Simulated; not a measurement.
**Redistribution: C3H7Br + CH3I → C3H7I + CH3Br**

Species: C3H7Br (2-bromopropane) `CC(C)Br`, singlet; CH3I (methyl iodide) `CI`, singlet; C3H7I (2-iodopropane) `CC(C)I`, singlet; CH3Br (bromomethane) `CBr`, singlet. The partners trade Br for I; both sit on C, so the bond types are kept.

Shapes, held fixed at every level: PBE0-D4/def2-TZVP. Programs: an electronic-structure code. The zero-point and thermal change to 298 K, harmonic and unscaled (PBE0-D4/def2-TZVP), is +0.5 kJ/mol.

Question: Estimate the reaction enthalpy at 298 K.

Answer: From tabulated heats of formation (Active Thermochemical Tables, CRC Handbook of Chemistry and Physics), ΔH(298 K) = +7.8 kJ/mol. All levels lie within 4 kJ/mol, near the uncertainty of the heats themselves, so they can't be ranked here. The heats of C3H7Br, C3H7I come from older tables and can be uncertain by 10 kJ/mol or more. For atoms past krypton def2 sets carry core potentials with scalar relativity. Relativity is left out for Br. Outer-core shells of Br, I are correlated in most correlated rows, in sets that cover them unevenly. Core time is wall time times threads, on shared x86 and Arm servers, and rough.

```
                level                    kind  ΔH (kJ/mol)  computed − measured core time (all species)
          HF/def2-SVP            Hartree–Fock         +8.3                 +0.5                       –
r2SCAN0-D4/def2-TZVPP           global hybrid         +7.1                 -0.6                    49 s
   wB97X-V/def2-TZVPP  range-separated hybrid         +7.5                 -0.3                    84 s
    B2PLYP/def2-TZVPP           double hybrid         +6.7                 -1.1                    54 s
     CCSD(T)/def2-SVP   coupled cluster or CI         +5.6                 -2.2                    58 s
        CCSD/def2-SVP   coupled cluster or CI         +6.0                 -1.8                       –
   CCSD(T)/def2-TZVPP   coupled cluster or CI         +5.9                 -1.9                  24 min
```

Timing: 24 timed runs behind this (inputs of 5 to 11 atoms) needed 0.5 s to 3.1 min of wall time each (median 5.5 s), on 2 to 4 threads of Arm Neoverse V1 or Arm Neoverse V2 (where recorded). For example: r2SCAN0-D4/def2-TZVPP single point (4 runs), 1.2 to 5.5 s each; CCSD(T)/def2-SVP single point (4 runs), 0.5 to 7.5 s each; wB97X-V/def2-TZVPP single point (4 runs), 1.8 to 8 s each; PBE0-D4/def2-TZVP vibrational analysis (4 runs), 15 s to 2.5 min each; CCSD(T)/def2-TZVPP single point (4 runs), 5.5 s to 3.1 min each. Each time covers all that its run computed. Some hosts were shared, and the program was a development build.
